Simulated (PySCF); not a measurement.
A side-by-side comparison of computed properties.

First species: C2H11N3Si.
Geometry (GFN2-xTB, Å), atoms numbered from 1 in this order:
```xyz
17
C2H11N3Si angstrom
C      2.3962   -0.4418    0.3967
N      0.9709   -0.2703    0.5187
Si    -0.0128    0.2644   -0.7843
N      0.5758    1.8319   -1.1983
N     -1.6171    0.2835   -0.1429
C     -2.3589   -0.9070    0.1916
H      2.6740   -1.4237   -0.0054
H      2.7738    0.3212   -0.2785
H      2.8759   -0.3219    1.3712
H      0.5671   -0.9294    1.1656
H      0.1188   -0.5060   -2.0360
H      0.0961    2.3462   -1.9173
H      0.8122    2.4488   -0.4384
H     -2.2279    0.9948   -0.5141
H     -1.6781   -1.6388    0.6199
H     -3.1301   -0.6762    0.9302
H     -2.8430   -1.3637   -0.6804
```

Second species: C2H7ClSi2.
Numbering: `[CH2:1]=[CH:2][Si@H:3]([SiH3:4])[Cl:5]` (hydrogens: H6, H7 on C1; H8 on C2; H9 on Si3; H10, H11, H12 on Si4)

Levels: CAM-B3LYP/def2-SVPD for dipole moment, HOMO energy, LUMO energy, HOMO–LUMO gap, static isotropic polarisability and electronic spatial extent ⟨r²⟩ about the centre of nuclear charge; TDDFT CAM-B3LYP/def2-SVPD for lowest singlet excitation; TDA CAM-B3LYP/def2-SVPD for lowest triplet excitation (Tamm–Dancoff); GFN2-xTB for rotational constant A and rotational constant C. Geometries: GFN2-xTB. All species are isolated and taken at one optimised geometry, non-relativistic unless stated. Electronic properties by PySCF.

Dipoles, sizes and rotational constants follow the conformer. The torsions of the flexible species, by atom-mapped SMILES:
- `[CH3:1][NH:2][SiH:3]([NH2:4])[NH:5][CH3:6]`: C1–N2–Si3–N4 -61°, N2–Si3–N5–C6 -70°, H–N4–Si3–N2 -177°, H–N4–Si3–N2 -42°
- `[CH2:1]=[CH:2][Si@H:3]([SiH3:4])[Cl:5]`: C1–C2–Si3–Si4 110°

```tsv
property	column X	column Y
dipole moment	1.14 D	1.54 D
HOMO energy	-7.91 eV	-9.19 eV
LUMO energy	1.28 eV	0.28 eV
HOMO–LUMO gap	9.19 eV	9.47 eV
lowest singlet excitation	6.02 eV	6.30 eV
lowest triplet excitation (Tamm–Dancoff)	5.80 eV	4.30 eV
static isotropic polarisability	74.9 au	93.3 au
electronic spatial extent ⟨r²⟩ about the centre of nuclear charge	913 bohr²	1032 bohr²
rotational constant A	3.939 GHz	2.612 GHz
rotational constant C	1.416 GHz	1.191 GHz
```

**Question.** Which column belongs to which species?

**Answer.** Column X is the first species and column Y the second. The first has 17 atoms and 58 electrons, the second 12 and 64.

**Question.** How does each property change from the first species to the second?

**Answer.** dipole moment +0.40 D; HOMO energy -1.28 eV; LUMO energy -1.00 eV; HOMO–LUMO gap +0.28 eV; lowest singlet excitation +0.28 eV; lowest triplet excitation (Tamm–Dancoff) -1.50 eV; static isotropic polarisability +18.4 au; electronic spatial extent ⟨r²⟩ about the centre of nuclear charge +119 bohr²; rotational constant A -1.327 GHz; rotational constant C -0.225 GHz.

On the first: In wavenumbers S1 is 48600 cm⁻¹ (1 eV = 8065.54 cm⁻¹). S1 lies 3.17 eV below the HOMO–LUMO gap; its leading configuration is HOMO→LUMO, weight 0.53.

On the second: The dipole matches unit charges of opposite sign 0.32 Å apart (1 e·Å = 4.8032 D). The principal polarisabilities are 79.7, 89.8 and 110.2 au; their mean is the isotropic value.

Of two timed runs behind this (TDDFT CAM-B3LYP/def2-SVPD; inputs of 12 to 17 atoms), the shorter took 37 s of wall time and the longer 88 s, on one thread of Arm Neoverse N1. The hosts were shared with other jobs, which can slow a run.
